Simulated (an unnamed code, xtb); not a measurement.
System: 2-methylprop-2-ene-1-selenol, C4H8Se, charge 0, multiplicity 1. SMILES: C=C(C)C[SeH]

Atoms: C1, C2, C3, C4, Se5, H6, H7, H8, H9, H10, H11, H12, H13. Bonds: C1-C2, C1-H6, C1-H7, C2-C3, C2-C4, C3-H8, C3-H9, C3-H10, C4-Se5, C4-H11, C4-H12, Se5-H13.

Optimised bond lengths (Å) and angles (degrees) at several levels: GFN1-xTB with xtb; SVWN5/def2-TZVP with the unnamed code; PBE/def2-TZVP with the unnamed code; PBE0/def2-TZVP with the unnamed code; wB97X-V/def2-TZVP with the unnamed code.

```csv
coordinate,GFN1-xTB,SVWN5/def2-TZVP,PBE/def2-TZVP,PBE0/def2-TZVP,wB97X-V/def2-TZVP
C1-C2,1.328,1.332,…,1.330,1.330
C1-H6,1.082,1.094,…,1.084,1.086
C2-C3,1.505,1.481,…,1.494,1.503
C2-C4,1.494,1.479,…,1.492,1.502
C3-H8,1.092,1.105,…,1.094,1.095
C3-H9,1.093,1.105,…,1.095,1.096
C3-H10,1.090,1.100,…,1.090,1.092
C4-Se5,1.964,1.965,…,1.974,1.964
C2-C1-H6,122.2,121.3,…,121.4,121.4
C2-C1-H7,122.0,121.3,…,121.5,121.5
H6-C1-H7,115.8,117.5,…,117.1,117.1
C1-C2-C3,121.9,122.9,…,122.6,122.6
C1-C2-C4,122.1,120.6,…,120.6,120.8
```

**Question.** Some entries are withheld; supply them.

**Answer.** 
- C1-C2, PBE/def2-TZVP: 1.342
- C1-H6, PBE/def2-TZVP: 1.091
- C2-C3, PBE/def2-TZVP: 1.502
- C2-C4, PBE/def2-TZVP: 1.497
- C3-H8, PBE/def2-TZVP: 1.102
- C3-H9, PBE/def2-TZVP: 1.103
- C3-H10, PBE/def2-TZVP: 1.097
- C4-Se5, PBE/def2-TZVP: 2.002
- C2-C1-H6, PBE/def2-TZVP: 121.5
- C2-C1-H7, PBE/def2-TZVP: 121.5
- H6-C1-H7, PBE/def2-TZVP: 117.0
- C1-C2-C3, PBE/def2-TZVP: 122.6
- C1-C2-C4, PBE/def2-TZVP: 120.5
